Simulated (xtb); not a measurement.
C₄H₈BN, SMILES CC1=CCB1N. All values are semi-empirical tight-binding results from xtb (GFN2-xTB unless named), good for trends rather than for accurate numbers. The structure is a stationary point at GFN2-xTB. The structure was generated by enumeration, and PubChem lists no compound with its InChIKey, so it may never have been made. The values are those of a single conformer.

Optimised geometry:

Bond lengths (Å): C1–C2 1.492, C1–H7 1.091, C1–H8 1.089, C1–H9 1.090, C2–C3 1.342, C2–B5 1.561, C3–C4 1.514, C3–H10 1.081, C4–B5 1.612, C4–H11 1.092, C4–H12 1.092, B5–N6 1.379, N6–H13 1.006, N6–H14 1.006. Angles (°): C2–C1–H7 110.3, C2–C1–H8 111.2, C2–C1–H9 110.3, H7–C1–H8 108.7, H7–C1–H9 107.6, H8–C1–H9 108.7, C1–C2–C3 129.6, C1–C2–B5 140.2, C3–C2–B5 90.2, C2–C3–C4 100.0, C2–C3–H10 131.7, C4–C3–H10 128.3, C3–C4–B5 82.5, C3–C4–H11 113.7, C3–C4–H12 113.6, B5–C4–H11 118.9, B5–C4–H12 118.9, H11–C4–H12 107.5, C2–B5–C4 87.3, C2–B5–N6 137.4, C4–B5–N6 135.3, B5–N6–H13 123.6, B5–N6–H14 123.4, H13–N6–H14 112.9.
Charge 0, spin multiplicity 1.

```yaml
point_group_as_xtb_finds_it: Cs
orbital_gap: 4.12 eV
dipole_moment: 2.17 D
zero_point_energy: 72.3 kcal/mol
G − E(el) at 298.15 K (modified RRHO): 53.1 kcal/mol
static polarisability (D4 model): 65.1 bohr³
solvation energy, GFN2-xTB/ALPB(water): -4.1 kcal/mol
solvation energy, GFN2-xTB/ALPB(benzene): -5.8 kcal/mol
```

Computed IR lines (harmonic; lines under 4 % of the strongest left out, lines within 3 cm⁻¹ merged):
ν (cm⁻¹): 581 (vs), 808 (w), 864 (w), 971 (w), 1040 (m), 1201 (w), 1456 (s), 1491 (w), 1543 (vs), 1671 (w), 2947 (m), 2975 (m), 2987 (m), 3000 (m), 3011 (m), 3040 (m) (against the strongest line: vs over 80 %, s over 45 %, m over 15 %, w over 4 %, vw less)

Computed atomic charges and the Wiberg bond orders between heavy atoms:
charges (e) C1 -0.10, C2 -0.09, C3 -0.04, C4 -0.15, B5 0.25, N6 -0.32, H7 0.03, H8 0.03, H9 0.03, H10 0.01, H11 0.01, H12 0.01, H13 0.16, H14 0.16. Bond orders C1–C2 1.03, C2–C3 1.82, C3–C4 1.01, C2–B5 1.00, C4–B5 0.95, B5–N6 1.39.
